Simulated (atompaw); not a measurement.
## Building the PAW (atompaw) potential for Lr (Z = 103) (PBE, scalar-relativistic).

atompaw 4.2.0.5 input, output lines left out:

```
Lr 103
GGA-PBE scalarrelativistic loggrid 2001 logderivrange -7 5 301
7 7 6 5 0 0
7 0 1.5
7 1 0
6 2 1
0 0 0
c
c
c
c
c
v
v
c
c
c
c
v
v
c
c
c
v
c
c
3
2.85 2.15 1.95 2.40
n
n
y
0.05
n
y
0.25
n
custom rrkj gramschmidtortho sinc
4 0 troulliermartins
1.60
2.20
2.70
2.85
2.85
2.80
2.85
```

Problem. Estimate the cutoffs (Ry, on a coarse ladder) from which the occupation-weighted sum of valence levels, in a spherical-Bessel basis at the reference potential, stays within 10 and 1 mRy of its value at 400 Ry.

Solution. 18 Ry and 30 Ry.

Problem. What does a ghost test show?

Solution. Ghost states, extra bound levels that the all-electron valence spectrum of the same l lacks: d at -204.6 eV, s at -68.9 eV. A true bound ghost makes a file unfit for plane-wave use. The logarithmic derivative shows an extra or strongly shifted pseudo pole above the reference energy (f near 1.95 Ry).

Problem. Is the overlap operator S = 1 + Σ q|β⟩⟨β| positive definite (Bessel basis up to 400 Ry)?

Solution. Yes: its lowest eigenvalue is 0.10 (s channel).

Cost: the atompaw run behind this took 47 s (wall time) on one thread (processor not recorded).
